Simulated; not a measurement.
Calculated with an electronic-structure code (gas phase, PBE0-D4/def2-TZVP geometries, no zero-point term in ΔE). CBS: MP2 limit from def2 TZ/QZ plus the TZ coupled-cluster correction, frozen cores. This one scheme is used for every species. Functionals use def2-TZVPP. B3LYP here is the variant with VWN-RPA as its local correlation; programs differ in this. Each species was taken in one conformer, which may not be the lowest.

Consider the substitution at a C–B bond: `CBC(C)=O` + `C=CCO` → `C=CCOC(C)=O` + `BC`.

`CBC(C)=O`:

```xyz
12

C     0.557    1.820   -0.111
B    -0.110    0.675    0.704
C     0.135   -0.832    0.372
C    -0.597   -1.791   -0.502
O     1.131   -1.139    1.012
H    -0.254    2.311   -0.671
H     0.982    2.598    0.527
H     1.305    1.494   -0.836
H    -0.761    0.908    1.684
H    -1.637   -1.866   -0.168
H    -0.125   -2.774   -0.485
H    -0.625   -1.404   -1.526
```

`C=CCO`:

```xyz
10

C    -0.080    0.554    1.450
C     0.233   -0.333    0.515
C    -0.380   -0.366   -0.845
O     0.592   -0.266   -1.869
H    -0.832    1.317    1.272
H     0.392    0.547    2.426
H     0.994   -1.086    0.708
H    -1.140    0.422   -0.932
H    -0.879   -1.325   -1.012
H     1.099    0.535   -1.712
```

`C=CCOC(C)=O`:

```xyz
15

C    -1.789    1.526   -1.639
C    -1.065    0.499   -1.222
C     0.390    0.593   -0.918
O     0.668    0.281    0.457
C     0.759   -1.022    0.762
C     1.051   -1.209    2.218
O     0.619   -1.906   -0.040
H    -2.841    1.421   -1.878
H    -1.353    2.513   -1.765
H    -1.513   -0.483   -1.103
H     0.960   -0.092   -1.550
H     0.753    1.611   -1.058
H     0.240   -0.785    2.813
H     1.155   -2.270    2.435
H     1.965   -0.677    2.488
```

`BC`:

Z-matrix (Å, degrees):
```
C
B 1 1.548
H 1 1.091 2 115.2
H 1 1.105 2 103.3 3 -114.8
H 1 1.091 2 115.2 3 130.4
H 2 1.199 1 120.9 3 -157.0
H 2 1.199 1 120.9 3 26.7
```

```tsv
level	ΔE (kcal/mol)	difference from CCSD(T)/CBS
r2SCAN-D4	-9.7	-0.9
PBE0-D4	-9.0	-0.2
ωB97X-V	-11.0	-2.2
PBE	-6.7	2.1
r2SCAN	-9.5	-0.7
PBE0	-8.7	0.1
B3LYP	-8.7	0.1
HF/def2-TZVPP	-13.4	-4.6
MP2/def2-TZVPP	-10.2	-1.4
CCSD(T)/def2-TZVPP	-9.8	-1.0
HF/def2-QZVPP	-13.3	-4.5
MP2/def2-QZVPP	-9.7	-0.9
SCS-MP2/def2-QZVPP	-9.8	-1.0
HF/CBS(def2)	-13.3	-4.5
MP2/CBS(def2)	-9.3	-0.5
CCSD/CBS(def2)	-9.0	-0.2
CCSD(T)/CBS	-8.8	0
```

Largest T1 diagnostic among the species: 0.017.

From PBE to PBE0 (25 % exact exchange), in def2-TZVPP and without D4, ΔE moves by −2.0 kcal/mol. In def2-TZVPP, CCSD(T) changes the Hartree–Fock value by +3.6 kcal/mol (the triples alone add +0.1 kcal/mol) and MP2 changes it by +3.1 kcal/mol.

CCSD(T)/CBS has its own doubt, a few kJ/mol and more with outer-core shells, so smaller differences from it don't rank the levels.

Wall times of runs on species here (7 to 15 atoms): PBE0-D4/def2-TZVPP single point (4 runs), 1.3 to 3.9 s each on 2 to 4 threads, plus one NVIDIA H100 GPU for one of the runs; r2SCAN-D4/def2-TZVPP single point (4 runs), 1.9 to 7 s each on 2 to 4 threads, plus one NVIDIA H100 GPU for one of the runs; CCSD(T)/def2-QZVPP single point, 6.5 s on one NVIDIA H100 GPU, with 2 threads; MP2/def2-QZVPP single point (3 runs), 4.2 to 36 s each on 2 to 4 threads, plus one NVIDIA H100 GPU for one of the runs; PBE0-D4/def2-TZVP relaxation (4 runs), 12 to 77 s each on 2 to 4 threads, plus one NVIDIA H100 GPU for one of the runs; PBE0-D4/def2-TZVP vibrational analysis (2 runs), 38 to 60 s each on 2 to 4 threads. They ran on various AMD EPYC and Arm Neoverse processors (where recorded). Some hosts and some GPUs were shared, and the program was a development build.
